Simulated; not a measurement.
## Molecular dynamics of BBrCl2H2

Input:

```yaml
crystal:
  periodic: [false, false, false]
  atoms:
    - { symbol: B, position_ang: [0.020384, -0.36838, 0.130961] }
    - { symbol: Br, position_ang: [1.043518, 1.595973, -0.503382] }
    - { symbol: Cl, position_ang: [0.399718, -1.63809, -1.045477] }
    - { symbol: Cl, position_ang: [0.234457, -0.609444, 1.873423] }
    - { symbol: H, position_ang: [-0.519796, 0.91559, -0.352106] }
    - { symbol: H, position_ang: [-1.178279, 0.104255, -0.103418] }
basis:
  gaussian: { orbitals: def2-SVP }
hamiltonian:
  xc: pbe
md:
  timestep: 0.5
  n_steps: 200
  ensemble: nve
  temperature: 100.0
  initial_velocities: maxwell_boltzmann
  seed: 10731
```

Launched with:

```bash
$ dft run input.yaml --threads 2 --pin off --max-ram 3072MiB --backend cpu --events-out ev --progress --plain --runs-dir out
```

It starts at the highest image of a converged band, a first-order saddle point between two minima.

Output, in part (one step line in 3, the closing report, with atoms numbered from 0):

```
md step     0: t =     0.00 fs  T =   100.0 K  F+E_penalty+E_count = -95762.98815782 eV  E_kin = 0.051704 eV  conserved = -95762.93645382 eV  (25 SCF iters)
md step     3: t =     1.50 fs  T =    94.5 K  F+E_penalty+E_count = -95762.98531733 eV  E_kin = 0.048885 eV  conserved = -95762.93643206 eV  (30 SCF iters)
md step     6: t =     3.00 fs  T =    81.4 K  F+E_penalty+E_count = -95762.97849859 eV  E_kin = 0.042096 eV  conserved = -95762.93640290 eV  (30 SCF iters)
md step     9: t =     4.50 fs  T =    67.9 K  F+E_penalty+E_count = -95762.97151240 eV  E_kin = 0.035124 eV  conserved = -95762.93638827 eV  (30 SCF iters)
md step    12: t =     6.00 fs  T =    58.1 K  F+E_penalty+E_count = -95762.96643953 eV  E_kin = 0.030050 eV  conserved = -95762.93638948 eV  (30 SCF iters)
md step    15: t =     7.50 fs  T =    52.1 K  F+E_penalty+E_count = -95762.96333822 eV  E_kin = 0.026947 eV  conserved = -95762.93639116 eV  (30 SCF iters)
md step    18: t =     9.00 fs  T =    49.8 K  F+E_penalty+E_count = -95762.96212334 eV  E_kin = 0.025740 eV  conserved = -95762.93638333 eV  (29 SCF iters)
md step    21: t =    10.50 fs  T =    53.1 K  F+E_penalty+E_count = -95762.96383210 eV  E_kin = 0.027454 eV  conserved = -95762.93637786 eV  (29 SCF iters)
md step    24: t =    12.00 fs  T =    63.2 K  F+E_penalty+E_count = -95762.96904894 eV  E_kin = 0.032656 eV  conserved = -95762.93639245 eV  (30 SCF iters)
md step    27: t =    13.50 fs  T =    76.2 K  F+E_penalty+E_count = -95762.97583216 eV  E_kin = 0.039417 eV  conserved = -95762.93641482 eV  (29 SCF iters)
md step    30: t =    15.00 fs  T =    86.9 K  F+E_penalty+E_count = -95762.98136392 eV  E_kin = 0.044948 eV  conserved = -95762.93641593 eV  (30 SCF iters)
md step    33: t =    16.50 fs  T =    95.2 K  F+E_penalty+E_count = -95762.98563578 eV  E_kin = 0.049245 eV  conserved = -95762.93639053 eV  (30 SCF iters)
md step    36: t =    18.00 fs  T =   107.6 K  F+E_penalty+E_count = -95762.99199188 eV  E_kin = 0.055627 eV  conserved = -95762.93636468 eV  (30 SCF iters)
md step    39: t =    19.50 fs  T =   130.5 K  F+E_penalty+E_count = -95763.00385934 eV  E_kin = 0.067495 eV  conserved = -95762.93636411 eV  (29 SCF iters)
md step    42: t =    21.00 fs  T =   164.3 K  F+E_penalty+E_count = -95763.02133308 eV  E_kin = 0.084942 eV  conserved = -95762.93639103 eV  (29 SCF iters)
md step    45: t =    22.50 fs  T =   202.7 K  F+E_penalty+E_count = -95763.04119871 eV  E_kin = 0.104787 eV  conserved = -95762.93641199 eV  (29 SCF iters)
md step    48: t =    24.00 fs  T =   242.2 K  F+E_penalty+E_count = -95763.06161068 eV  E_kin = 0.125226 eV  conserved = -95762.93638486 eV  (30 SCF iters)
md step    51: t =    25.50 fs  T =   290.6 K  F+E_penalty+E_count = -95763.08662692 eV  E_kin = 0.150275 eV  conserved = -95762.93635202 eV  (29 SCF iters)
md step    54: t =    27.00 fs  T =   355.3 K  F+E_penalty+E_count = -95763.12009670 eV  E_kin = 0.183706 eV  conserved = -95762.93639049 eV  (29 SCF iters)
md step    57: t =    28.50 fs  T =   427.7 K  F+E_penalty+E_count = -95763.15754442 eV  E_kin = 0.221136 eV  conserved = -95762.93640804 eV  (28 SCF iters)
md step    60: t =    30.00 fs  T =   503.6 K  F+E_penalty+E_count = -95763.19672866 eV  E_kin = 0.260373 eV  conserved = -95762.93635574 eV  (29 SCF iters)
md step    63: t =    31.50 fs  T =   592.9 K  F+E_penalty+E_count = -95763.24295182 eV  E_kin = 0.306571 eV  conserved = -95762.93638047 eV  (29 SCF iters)
md step    66: t =    33.00 fs  T =   690.0 K  F+E_penalty+E_count = -95763.29323811 eV  E_kin = 0.356771 eV  conserved = -95762.93646723 eV  (29 SCF iters)
md step    69: t =    34.50 fs  T =   781.8 K  F+E_penalty+E_count = -95763.34061241 eV  E_kin = 0.404232 eV  conserved = -95762.93638066 eV  (28 SCF iters)
md step    72: t =    36.00 fs  T =   886.6 K  F+E_penalty+E_count = -95763.39482604 eV  E_kin = 0.458398 eV  conserved = -95762.93642844 eV  (28 SCF iters)
md step    75: t =    37.50 fs  T =   995.4 K  F+E_penalty+E_count = -95763.45118750 eV  E_kin = 0.514683 eV  conserved = -95762.93650429 eV  (27 SCF iters)
md step    78: t =    39.00 fs  T =  1095.0 K  F+E_penalty+E_count = -95763.50252742 eV  E_kin = 0.566151 eV  conserved = -95762.93637650 eV  (27 SCF iters)
md step    81: t =    40.50 fs  T =  1208.6 K  F+E_penalty+E_count = -95763.56135608 eV  E_kin = 0.624880 eV  conserved = -95762.93647618 eV  (27 SCF iters)
md step    84: t =    42.00 fs  T =  1320.8 K  F+E_penalty+E_count = -95763.61939391 eV  E_kin = 0.682914 eV  conserved = -95762.93648039 eV  (27 SCF iters)
md step    87: t =    43.50 fs  T =  1435.7 K  F+E_penalty+E_count = -95763.67869054 eV  E_kin = 0.742314 eV  conserved = -95762.93637633 eV  (26 SCF iters)
md step    90: t =    45.00 fs  T =  1570.0 K  F+E_penalty+E_count = -95763.74830775 eV  E_kin = 0.811757 eV  conserved = -95762.93655092 eV  (26 SCF iters)
md step    93: t =    46.50 fs  T =  1696.0 K  F+E_penalty+E_count = -95763.81332007 eV  E_kin = 0.876898 eV  conserved = -95762.93642228 eV  (25 SCF iters)
md step    96: t =    48.00 fs  T =  1833.2 K  F+E_penalty+E_count = -95763.88435184 eV  E_kin = 0.947851 eV  conserved = -95762.93650043 eV  (27 SCF iters)
md step    99: t =    49.50 fs  T =  1965.2 K  F+E_penalty+E_count = -95763.95273104 eV  E_kin = 1.016105 eV  conserved = -95762.93662624 eV  (25 SCF iters)
md step   102: t =    51.00 fs  T =  2067.0 K  F+E_penalty+E_count = -95764.00524952 eV  E_kin = 1.068730 eV  conserved = -95762.93651996 eV  (26 SCF iters)
md step   105: t =    52.50 fs  T =  2148.0 K  F+E_penalty+E_count = -95764.04733872 eV  E_kin = 1.110601 eV  conserved = -95762.93673766 eV  (27 SCF iters)
md step   108: t =    54.00 fs  T =  2169.9 K  F+E_penalty+E_count = -95764.05857602 eV  E_kin = 1.121925 eV  conserved = -95762.93665151 eV  (27 SCF iters)
md step   111: t =    55.50 fs  T =  2144.0 K  F+E_penalty+E_count = -95764.04515517 eV  E_kin = 1.108524 eV  conserved = -95762.93663088 eV  (25 SCF iters)
md step   114: t =    57.00 fs  T =  2074.2 K  F+E_penalty+E_count = -95764.00917428 eV  E_kin = 1.072458 eV  conserved = -95762.93671646 eV  (25 SCF iters)
md step   117: t =    58.50 fs  T =  1949.9 K  F+E_penalty+E_count = -95763.94463676 eV  E_kin = 1.008156 eV  conserved = -95762.93648036 eV  (25 SCF iters)
md step   120: t =    60.00 fs  T =  1813.8 K  F+E_penalty+E_count = -95763.87436291 eV  E_kin = 0.937814 eV  conserved = -95762.93654886 eV  (26 SCF iters)
md step   123: t =    61.50 fs  T =  1664.8 K  F+E_penalty+E_count = -95763.79719514 eV  E_kin = 0.860770 eV  conserved = -95762.93642540 eV  (26 SCF iters)
md step   126: t =    63.00 fs  T =  1530.2 K  F+E_penalty+E_count = -95763.72746249 eV  E_kin = 0.791163 eV  conserved = -95762.93629938 eV  (26 SCF iters)
md step   129: t =    64.50 fs  T =  1437.0 K  F+E_penalty+E_count = -95763.67941839 eV  E_kin = 0.742991 eV  conserved = -95762.93642720 eV  (25 SCF iters)
md step   132: t =    66.00 fs  T =  1366.3 K  F+E_penalty+E_count = -95763.64272788 eV  E_kin = 0.706451 eV  conserved = -95762.93627729 eV  (26 SCF iters)
md step   135: t =    67.50 fs  T =  1340.6 K  F+E_penalty+E_count = -95763.62952560 eV  E_kin = 0.693126 eV  conserved = -95762.93639945 eV  (26 SCF iters)
md step   138: t =    69.00 fs  T =  1337.7 K  F+E_penalty+E_count = -95763.62812891 eV  E_kin = 0.691664 eV  conserved = -95762.93646510 eV  (26 SCF iters)
md step   141: t =    70.50 fs  T =  1341.9 K  F+E_penalty+E_count = -95763.63020104 eV  E_kin = 0.693807 eV  conserved = -95762.93639357 eV  (26 SCF iters)
md step   144: t =    72.00 fs  T =  1360.9 K  F+E_penalty+E_count = -95763.64023162 eV  E_kin = 0.703645 eV  conserved = -95762.93658688 eV  (26 SCF iters)
md step   147: t =    73.50 fs  T =  1358.4 K  F+E_penalty+E_count = -95763.63881581 eV  E_kin = 0.702326 eV  conserved = -95762.93648996 eV  (26 SCF iters)
md step   150: t =    75.00 fs  T =  1348.5 K  F+E_penalty+E_count = -95763.63369158 eV  E_kin = 0.697203 eV  conserved = -95762.93648849 eV  (26 SCF iters)
md step   153: t =    76.50 fs  T =  1334.0 K  F+E_penalty+E_count = -95763.62627314 eV  E_kin = 0.689742 eV  conserved = -95762.93653069 eV  (25 SCF iters)
md step   156: t =    78.00 fs  T =  1313.9 K  F+E_penalty+E_count = -95763.61565732 eV  E_kin = 0.679339 eV  conserved = -95762.93631844 eV  (26 SCF iters)
md step   159: t =    79.50 fs  T =  1330.9 K  F+E_penalty+E_count = -95763.62453511 eV  E_kin = 0.688137 eV  conserved = -95762.93639805 eV  (26 SCF iters)
md step   162: t =    81.00 fs  T =  1376.5 K  F+E_penalty+E_count = -95763.64803698 eV  E_kin = 0.711709 eV  conserved = -95762.93632813 eV  (26 SCF iters)
md step   165: t =    82.50 fs  T =  1464.5 K  F+E_penalty+E_count = -95763.69349035 eV  E_kin = 0.757203 eV  conserved = -95762.93628687 eV  (26 SCF iters)
md step   168: t =    84.00 fs  T =  1598.4 K  F+E_penalty+E_count = -95763.76292369 eV  E_kin = 0.826432 eV  conserved = -95762.93649125 eV  (26 SCF iters)
md step   171: t =    85.50 fs  T =  1739.4 K  F+E_penalty+E_count = -95763.83573464 eV  E_kin = 0.899317 eV  conserved = -95762.93641724 eV  (26 SCF iters)
md step   174: t =    87.00 fs  T =  1891.4 K  F+E_penalty+E_count = -95763.91451513 eV  E_kin = 0.977928 eV  conserved = -95762.93658750 eV  (25 SCF iters)
md step   177: t =    88.50 fs  T =  2016.8 K  F+E_penalty+E_count = -95763.97941361 eV  E_kin = 1.042750 eV  conserved = -95762.93666346 eV  (24 SCF iters)
md step   180: t =    90.00 fs  T =  2097.0 K  F+E_penalty+E_count = -95764.02079091 eV  E_kin = 1.084240 eV  conserved = -95762.93655086 eV  (25 SCF iters)
md step   183: t =    91.50 fs  T =  2145.9 K  F+E_penalty+E_count = -95764.04623321 eV  E_kin = 1.109529 eV  conserved = -95762.93670463 eV  (24 SCF iters)
md step   186: t =    93.00 fs  T =  2141.2 K  F+E_penalty+E_count = -95764.04358983 eV  E_kin = 1.107061 eV  conserved = -95762.93652883 eV  (24 SCF iters)
md step   189: t =    94.50 fs  T =  2114.8 K  F+E_penalty+E_count = -95764.02997718 eV  E_kin = 1.093452 eV  conserved = -95762.93652539 eV  (24 SCF iters)
md step   192: t =    96.00 fs  T =  2070.8 K  F+E_penalty+E_count = -95764.00727483 eV  E_kin = 1.070692 eV  conserved = -95762.93658242 eV  (24 SCF iters)
md step   195: t =    97.50 fs  T =  2003.1 K  F+E_penalty+E_count = -95763.97209015 eV  E_kin = 1.035691 eV  conserved = -95762.93639881 eV  (24 SCF iters)
md step   198: t =    99.00 fs  T =  1941.7 K  F+E_penalty+E_count = -95763.94050109 eV  E_kin = 1.003940 eV  conserved = -95762.93656142 eV  (24 SCF iters)
md step   200: t =   100.00 fs  T =  1891.7 K  F+E_penalty+E_count = -95763.91459364 eV  E_kin = 0.978064 eV  conserved = -95762.93652962 eV  (24 SCF iters)
Total energy: -95763.91463012 eV, -3519.2589515442 hartree
Atom 0 at     0.436047    -0.320237     0.112717 Å, force     1.240718     1.787076    -0.091333 eV/Å
Atom 1 at     1.068063     1.505111    -0.462392 Å, force    -0.546077    -0.921717     0.164163 eV/Å
Atom 2 at     0.446683    -1.549830    -1.102466 Å, force    -0.346500    -0.396848     0.104019 eV/Å
Atom 3 at     0.281747    -0.482563     1.845879 Å, force    -0.348048    -0.468457    -0.176930 eV/Å
Atom 4 at    -6.062159     0.196603    -0.365899 Å, force     0.262120    -0.093649     0.072061 eV/Å
Atom 5 at    -5.354082    -0.056693    -0.170349 Å, force    -0.262213     0.093596    -0.071979 eV/Å
Dipole moment:    -0.061204    -0.161573     0.028494 e Å
```

All steps were run. The conserved energy stayed within 0.05 meV per atom of its start (net change -0.013 meV per atom), so the integration is sound. The system heated up, since it started high on the potential surface and ran downhill. A run of 0.1 ps of so small a system gives no equilibrium averages. The orbitals stay closed-shell, which can raise the energy where a bond breaks towards radicals; this wasn't checked here.

The step under study would form B1–H6, Br2–H5 and break B1–Br2, H5–H6. These pairs go: B1–H6 1.31 → 5.80 Å, Br2–H5 1.71 → 7.25 Å, B1–Br2 2.30 → 2.02 Å, H5–H6 1.07 → 0.78 Å. In the last frame they stand as before the step (other bonds may differ from the relaxed reactants and products). It ends as BBrCl2 + H2. Pairs count as bonded within 1.25 times the sum of covalent radii (0.12 Å more for H–H).

Last frame:

```xyz
6
Properties=species:S:1:pos:R:3
B 0.436 -0.320 0.113
Br 1.068 1.505 -0.462
Cl 0.447 -1.550 -1.103
Cl 0.282 -0.483 1.846
H -6.062 0.197 -0.366
H -5.354 -0.057 -0.170
```

Run time: 4.4 min on 2 threads of Arm Neoverse V1, with other jobs on the host, peak memory 0.13 GiB.
